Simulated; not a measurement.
Task: The mean radii <r> (bohr) of the occupied orbitals of an atom or ion are listed with their occupations. All-electron calculation, Dirac Kohn-Sham, revPBE, spin-unpolarised, spherical densities, finite nucleus; Fermi nuclear charge, rms radius of each element as measured or else 0.836 A^(1/3) + 0.57 fm. Program: a radial shooting solver on a logarithmic mesh with Libxc functionals.

| orbital | occ. | <r> |
|---|---|---|
| 1s1/2 | 2 | 0.009997 |
| 2s1/2 | 2 | 0.04099 |
| 2p1/2 | 2 | 0.03187 |
| 2p3/2 | 4 | 0.04508 |
| 3s1/2 | 2 | 0.1085 |
| 3p1/2 | 2 | 0.1003 |
| 3p3/2 | 4 | 0.1239 |
| 3d3/2 | 4 | 0.1056 |
| 3d5/2 | 6 | 0.1120 |
| 4s1/2 | 2 | 0.2330 |
| 4p1/2 | 2 | 0.2284 |
| 4p3/2 | 4 | 0.2715 |
| 4d3/2 | 4 | 0.2630 |
| 4d5/2 | 6 | 0.2745 |
| 4f5/2 | 6 | 0.2539 |
| 4f7/2 | 8 | 0.2593 |
| 5s1/2 | 2 | 0.4622 |
| 5p1/2 | 2 | 0.4700 |
| 5p3/2 | 4 | 0.5552 |
| 5d3/2 | 4 | 0.5888 |
| 5d5/2 | 6 | 0.6146 |
| 6s1/2 | 2 | 0.9532 |
| 6p1/2 | 2 | 1.020 |
| 5f5/2 | 6 | 0.7227 |
| 5f7/2 | 8 | 0.7403 |
| 6p3/2 | 4 | 1.257 |
| 6d3/2 | 4 | 1.681 |
| 7s1/2 | 1 | 2.441 |
| 6d5/2 | 4 | 1.821 |
| 7p1/2 | 2 | 3.152 |

Name the element and its charge. Open shells, if any, fill j = l - 1/2 first.

Result: Z = 111, roentgenium, charge 0: Rg in [Rn] 5f14 6d8 7s1 7p2. The 1s radius gives Z: for a bare nucleus <r> = (2 gamma + 1)/(2Z) with gamma = sqrt(1 - (Z/c)^2), 0.009788 bohr for Z = 111, and screening makes it slightly larger (0.009997 here). The occupations add up to 111, and the charge is Z minus that.

Timing: the run behind this took 0.19 s of wall time on one thread (processor not recorded).
